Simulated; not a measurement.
Reactions of CH$_{6}$F$_{2}$Si$_{2}$ (`FC[SiH2][SiH2]F`).

Isolated molecules relaxed with PBE0-D4/def2-TZVP; ΔE leaves out vibrations. CCSD(T)/CBS adds triple-zeta CCSD(T) − MP2 to the extrapolated MP2 energy (def2 sets, frozen cores). This one scheme is used for every species. Each species was taken in one conformer, which may not be the lowest.

```tsv
reaction	CCSD(T)/CBS(def2) (kJ/mol)
`FC[SiH2][SiH2]F` + `CC[SiH3]` → `F[SiH2]CC[SiH3]` + `FC[SiH3]`	-4
`FC[SiH2][SiH2]F` + `[NH2][AlH2]` → `F[SiH2][NH][AlH2]` + `FC[SiH3]`	-88
`FC[SiH2][SiH2]F` + `BC[SiH2]BO` → `OB[SiH2][SiH2]F` + `BC[SiH2]CF`	-15
`FC[SiH2][SiH2]F` + `FCS` → `FC[SiH2]F` + `FC[SiH2]S`	-93
`FC[SiH2][SiH2]F` + `CC(O)F` → `CC(F)OCF` + `F[SiH2][SiH3]`	?
`FC[SiH2][SiH2]F` + `F[SiH](F)S` → `FC[SiH2]F` + `F[SiH2][SiH](F)S`	24
`FC[SiH2][SiH2]F` + `CN([SiH3])CF` → `FC[SiH2]CF` + `CN([SiH3])[SiH2]F`	?
```

(1) Fill in the missing values. (Best estimate.)

Largest T1 diagnostic: 0.014, for `OB[SiH2][SiH2]F`.

Answers

(1) Computed: `FC[SiH2][SiH2]F` + `CC(O)F` → `CC(F)OCF` + `F[SiH2][SiH3]`: +15.8 kJ/mol; `FC[SiH2][SiH2]F` + `CN([SiH3])CF` → `FC[SiH2]CF` + `CN([SiH3])[SiH2]F`: -93.4 kJ/mol.

Wall times of runs on species here (6 to 14 atoms): PBE0-D4/def2-TZVP relaxation (20 runs), 8.5 to 64 s each; PBE0-D4/def2-TZVP vibrational analysis (15 runs), 38 s to 3.9 min each. They ran on 2 to 4 threads of various AMD EPYC, Arm Neoverse and Intel Xeon processors (where recorded). Some hosts were shared with other jobs. The program was a development build.
